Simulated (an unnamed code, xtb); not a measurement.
**Isomers of C3H7B2F2N in order of energy**

6 gas-phase structures of C3H7B2F2N, from a drawn sample of its isomers (lower ones may exist). Each was relaxed with GFN2-xTB; where two conformers were screened, the lower at r2SCAN-D4/def2-SVP is listed:

A. `CC#[N+][BH2-]CB(F)F`, a singlet
B. `NBC/C=C\B(F)F`, a singlet
C. `[BH3-][N+]#C[C@H](C)B(F)F`, a singlet
D. `NBC/C=C/B(F)F`, a singlet
E. `BN1CC[C@@H]1B(F)F`, a singlet
F. `[BH3-][N+]#CCCB(F)F`, a singlet

Problem. Estimate their order in r2SCAN-D4/def2-SVP energy at these geometries, lowest first.

Solution. Calculated order at r2SCAN-D4/def2-SVP: B (0.0), D (0.5), A (115.3), E (125.4), F (174.1), C (181.1) kJ/mol. Less than 1 kcal/mol parts B and D, so the order within that pair means little.

Energies above the lowest of each column, in kJ/mol; the last columns are at PBE-D3(BJ)/def2-SVP geometries and were run for some of them only (a dash: not run or not comparable):

```json
{"structure": "B", "GFN2-xTB": "42.8", "HF/STO-3G": "49.6", "r2SCAN-D4/def2-SVP": "0.0", "PBE-D3(BJ)/def2-SVP": "0.0", "CCSD(T)/def2-SVP + ΔMP2/def2-TZVPP": "2.4"}
{"structure": "D", "GFN2-xTB": "43.3", "HF/STO-3G": "37.4", "r2SCAN-D4/def2-SVP": "0.5", "PBE-D3(BJ)/def2-SVP": "4.1", "CCSD(T)/def2-SVP + ΔMP2/def2-TZVPP": "0.0"}
{"structure": "A", "GFN2-xTB": "90.8", "HF/STO-3G": "158.8", "r2SCAN-D4/def2-SVP": "115.3", "PBE-D3(BJ)/def2-SVP": "103.4", "CCSD(T)/def2-SVP + ΔMP2/def2-TZVPP": "114.2"}
{"structure": "E", "GFN2-xTB": "0.0", "HF/STO-3G": "0.0", "r2SCAN-D4/def2-SVP": "125.4", "PBE-D3(BJ)/def2-SVP": "–", "CCSD(T)/def2-SVP + ΔMP2/def2-TZVPP": "–"}
{"structure": "F", "GFN2-xTB": "114.7", "HF/STO-3G": "178.2", "r2SCAN-D4/def2-SVP": "174.1", "PBE-D3(BJ)/def2-SVP": "–", "CCSD(T)/def2-SVP + ΔMP2/def2-TZVPP": "–"}
{"structure": "C", "GFN2-xTB": "122.6", "HF/STO-3G": "176.1", "r2SCAN-D4/def2-SVP": "181.1", "PBE-D3(BJ)/def2-SVP": "–", "CCSD(T)/def2-SVP + ΔMP2/def2-TZVPP": "–"}
```

CCSD(T)/def2-SVP + ΔMP2/def2-TZVPP puts D lowest of those it was run on, with B within 1 kcal/mol; GFN2-xTB picks E, HF/STO-3G picks E. CCSD(T)/def2-SVP + ΔMP2/def2-TZVPP orders those it was run on as D (0.0), B (2.4), A (114.2) kJ/mol. Less than 1 kcal/mol parts D and B, so the order within that pair means little. Flexible structures stand in one conformer each, not always the lowest. Frequencies (GFN2-xTB) were run for A, B, D alone. ΔMP2 is the change of the MP2 energy from the smaller to the larger basis.

Over these structures GFN2-xTB departs from r2SCAN-D4/def2-SVP by 50.7 kJ/mol on average once a common shift is removed. The r2SCAN-D4/def2-SVP energy: about 1.6 s on a shared host (unnamed code, xtb 6.7.1).

Hardware used for the timed runs behind this: 4 threads of Arm Neoverse V2. The machines were shared, and the unnamed code was a development build.
